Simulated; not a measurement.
Reactions of CH9NOSi2 (`CO[SiH2]N[SiH3]`).

Calculated with an electronic-structure code (gas phase, PBE0-D4/def2-TZVP geometries, no zero-point term in ΔE). CBS: MP2 limit from def2 TZ/QZ plus the TZ coupled-cluster correction, frozen cores. This one scheme is used for every species. DFT in def2-TZVPP. Open shells (•) are unrestricted, without spin–orbit coupling. One conformer a species, not always the lowest.

| reaction | PBE-D4 (kJ/mol) | HF/CBS(def2) (kJ/mol) | r2SCAN-D4 (kJ/mol) | CCSD(T)/CBS(def2) (kJ/mol) |
| --- | --- | --- | --- | --- |
| `CO[SiH2]N[SiH3]` + H₂O → `O[SiH2]N[SiH3]` + CH₃OH | -2 | -3 | -1 | 1 |
| `CO[SiH2]N[SiH3]` + CH₃SH → `CS[SiH3]` + `CO[SiH2]N` | -14 | 8 | -8 | -4 |
| `CO[SiH2]N[SiH3]` → `[CH2]` (triplet) + `O[SiH2]N[SiH3]` | 386 | 243 | 357 | 376 |
| `CO[SiH2]N[SiH3]` + H–F → `F[SiH2]N[SiH3]` + CH₃OH | -46 | -58 | -49 | -45 |
| `CO[SiH2]N[SiH3]` + `OC1=C(F)C1` → `COC1=C(F)C1` + `O[SiH2]N[SiH3]` | -13 | -11 | -14 | -15 |
| `CO[SiH2]N[SiH3]` + `CO[SiH2]S` → `CO[SiH2]S[SiH2]OC` + `N[SiH3]` | -8 | 20 | -2 | 1 |
| `CO[SiH2]N[SiH3]` → `C[O]`• + `[SiH2]N[SiH3]`• | 464 | 377 | 466 | 512 |
| `CO[SiH2]N[SiH3]` + `NC([SiH3])S` → `NC([SiH3])S[SiH3]` + `CO[SiH2]N` | -22 | 9 | -15 | -7 |

Largest T1 diagnostic: 0.019, for `C[O]`•.

Wall times of runs on species here: PBE0-D4/def2-TZVP vibrational analysis (13 runs), 0.8 s to 1.8 min each. They ran on 2 to 4 threads of various AMD EPYC, Arm Neoverse and Intel Xeon processors (where recorded), plus one NVIDIA H100 GPU for 2 of the runs. Some shared hosts and GPUs; development build.
